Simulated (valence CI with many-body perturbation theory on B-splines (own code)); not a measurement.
**Energy levels of Hs⁶⁷⁺**

Level of theory: configuration interaction combined with many-body perturbation theory (CI+MBPT): five valence electrons over a frozen Dirac-Fock core [Kr], radial functions for each j: 7 s, 7 p, 8 d, 6 f, 4 g, 1 h, with the one-electron correlation potential Σ1, the two-electron term Σ2, the three-electron term Σ3, Breit, model QED; selected CI, second order for the rest, scaled by the run's own slope (own B-spline code, finite nucleus).

No measured spectrum was set against this ion. As an estimate, large intervals hold to a few tenths of a per cent, small ones and those within an open d or f shell to about a per cent. The list stops below the first excitations out of the core. Only levels of the ground parity were solved; by the run's estimate the other parity begins above the list, which can be wrong where configurations are misplaced.

Levels 1 to 10 of 10, with energies above the lowest level, (4d3/2^4 4d5/2) J=5/2. "Leading %" is the weight of the configuration and term that name the level; weights of strongly mixed levels are sums over their largest components and can fall short, so below about 35 % the name and the second component can differ from the true leading terms, or belong to a minority configuration. In the jj column 3d3/2^4 stands for four electrons in 3d with j = 3/2. Lifetimes count E1, E2, E3, M1 and M2 decay at the calculated energies, and are blank where another channel may lead or the interval is too uncertain; long ones can be off by a factor of two.

```
No.  Configuration  Term     J  E (eV)  Leading %               Leading jj  Lifetime
  1            4d5    2D   5/2    0.00         29     4d3/2^4 4d5/2 (99 %)          
  2            4d5    6S   5/2  121.54         28   4d3/2^3 4d5/2^2 (99 %)   37.9 ns
  3            4d5    4G   7/2  128.85         28  4d3/2^3 4d5/2^2 (100 %)   88.3 ns
  4            4d5    4D   3/2  130.19         37  4d3/2^3 4d5/2^2 (100 %)   44.1 ns
  5            4d5    2H  11/2  130.24         48  4d3/2^3 4d5/2^2 (100 %)          
  6            4d5    2G   9/2  133.83         38  4d3/2^3 4d5/2^2 (100 %)   44.5 μs
  7            4d5    2D   5/2  136.56         43   4d3/2^3 4d5/2^2 (99 %)   3.46 μs
  8            4d5    2F   7/2  139.06         40  4d3/2^3 4d5/2^2 (100 %)   2.21 μs
  9            4d5    2S   1/2  140.08         38   4d3/2^3 4d5/2^2 (99 %)   13.8 μs
 10            4d5    2D   3/2  152.09         68   4d3/2^3 4d5/2^2 (99 %)    838 ns
```

The ionisation energy to 4d4 3P_0 of the next ion comes out as 4794.9 eV (NIST: 4790 ± 40 eV (theoretical)). All 10 levels together are meant to be complete up to 239.85 eV.

The calculation behind this took 81 s of wall time on one thread of Arm Neoverse V1. The host was shared with other jobs, which can slow a run.
